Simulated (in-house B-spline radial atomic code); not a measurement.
# RPA and G0W0 on LC-wPBE: Cn⁷⁺

Configuration [Rn] 5f14 6d5, highest spin, mean-field start LC-wPBE. Computed with an all-electron radial atomic-structure program (B-spline basis): all electrons, scalar-relativistic (spin-free one-electron X2C), finite nucleus, each spin shell either full or empty, empty states to l = 9 with an (l + 1/2)⁻⁴ tail; G0W0 by contour deformation at full frequency.

The configuration is carried over from the isoelectronic series.

Without the two-electron picture change, the correlation of inner shells comes somewhat too large for so heavy an element.

Command:
```bash
python run_gw.py task.json out
```
Settings (radii: box in bohr, nucleus in fm):
```
Z                        112
electrons                105
configuration            [Rn] 5f14 6d5
hamiltonian              x2c
method                   lc_wpbe
lmax                     9
rms_radius               6.07159
spin_polarised           True
box_radius               8.41
intervals                65
```

Time taken, with all properties: 23 s on 1 thread of Arm Neoverse N1, on a shared host.

Energies (hartree):

| term | value |
| --- | --- |
| mean-field total | -47014.98975 |
| Hartree-Fock functional on these orbitals | -46998.34509 |
| direct second order | -11.479 |
| second-order exchange | 2.7762 |
| SOSEX correction | 2.6568 |

Question: What is the RPA correlation energy, and what remains with SOSEX?

Answer: RPA gives -10.293 hartree (-2.67 eV per electron); RPA + SOSEX gives -7.636, and the second-order doubles -8.7031 hartree (no singles). RPA lacks exchange-type terms and so overcorrelates at short range.

Quasi-particle levels (eV):

```tsv
level	occupied	mean field	Σx - vxc	Σc	QP weight	G0W0
6d up	yes	-101.26	-2.63	?	?	?
6p down	yes	-158.89	-4.58	-0.72	0.963	-164.19
5f down	yes	-173.04	-10.09	2.22	0.911	-180.92
6d down	no	-86.87	4.57	-3.06	0.971	-85.37
```

G0W0 = mean field + (Σx - vxc) + Σc, with Σc (partial-wave tail included) taken at the quasi-particle energy. Only the outer levels were computed. Levels of low weight are left out.

Question: Where does G0W0 put 6d up?

Answer: At -104.66 eV, with Σc = -0.78 eV and a quasi-particle weight of 0.971.
